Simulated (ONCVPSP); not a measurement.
**Logarithmic derivatives: astatine, ONCV**

| Quantity | Value |
| --- | --- |
| Element | At |
| Generator | ONCVPSP 4.0.1 |
| Type | optimised norm-conserving Vanderbilt (ONCV) |
| Functional | PBE |
| Relativity | scalar-relativistic |
| Frozen core | [Xe] 4f14 |
| Valence charge | 17 |
| Reference configuration | 5d10 6s2 6p5 |
| Partial waves | 6s: rc 1.55 bohr, ncon 5, nbas 9, qcut 3.7 1/bohr, 3 projectors, debl 3.4 Ha; 6p: rc 1.80 bohr, ncon 4, nbas 6, qcut 5 1/bohr, 1 projector; 5d: rc 1.80 bohr, ncon 4, nbas 9, qcut 7.2 1/bohr, 2 projectors, debl 0.9 Ha |
| Local potential | polynomial inside 1.45 bohr (lpopt 5, dvloc0 -1 Ha) |
| Core correction | Teter function, fcfact 4, rcfact 1.4 |

In the d channel the program set the typed energies aside and used -1.456, 0.250 Ha.

The phase is arctan(r·R′/R) of the radial function R(r), unwrapped; energies in Ha, scanned from -3 to 5 Ha. A pole is an energy at which the radial function vanishes at the test radius. The pseudo phase is shifted by a multiple of π to meet the all-electron one at the reference energy, and phase errors are pseudo minus all-electron; the curves can meet again beyond the range given. Levels narrower than the energy grid can be missing from the lists of poles.

```json
{"channel": "s", "radius (bohr)": "1.57", "reference energy (Ha)": "-0.71", "poles, all-electron": "4.34", "poles, pseudo": "4.34", "unbroken range about the reference energy with phases within 0.05 rad": "the whole range", "phase error 1 Ha above the reference energy (rad)": "-0.000"}
{"channel": "p", "radius (bohr)": "1.83", "reference energy (Ha)": "-0.25", "poles, all-electron": "3.63", "poles, pseudo": "-1.35, 3.20", "unbroken range about the reference energy with phases within 0.05 rad": "-0.9 to 3.8", "phase error 1 Ha above the reference energy (rad)": "+0.005"}
{"channel": "d", "radius (bohr)": "1.83", "reference energy (Ha)": "-1.46", "poles, all-electron": "-1.09", "poles, pseudo": "-1.09, 4.72", "unbroken range about the reference energy with phases within 0.05 rad": "below 1.9", "phase error 1 Ha above the reference energy (rad)": "-0.000"}
```

Note: ghosts flagged at negative energy: s at -188.6 eV, p at -37.6 eV; GHOST(+) flagged for s at 439.1 eV. A true bound ghost makes a file unfit for plane-wave use.

Phases in the p channel:

```
E (Ha)  all-electron  pseudo
 -2.98         1.283   4.349
 -2.54         1.231   4.292
 -2.10         1.163   4.200
 -1.66         1.065   3.981
 -1.22         0.904   1.103
 -0.78         0.602   0.633
 -0.34         0.036   0.037
  0.10        -0.619  -0.615
  0.54        -1.013  -1.007
  0.98        -1.217  -1.214
  1.42        -1.334  -1.335
  1.86        -1.410  -1.417
  2.30        -1.464  -1.476
  2.74        -1.506  -1.525
  3.18        -1.540  -1.569
  3.62        -1.570  -1.613
  4.06        -1.597  -1.663
  4.50        -1.625  -1.729
  4.94        -1.653  -1.837
```

Time and hardware: the ONCVPSP run behind this took 5.9 s (wall time) on one thread (processor not recorded).
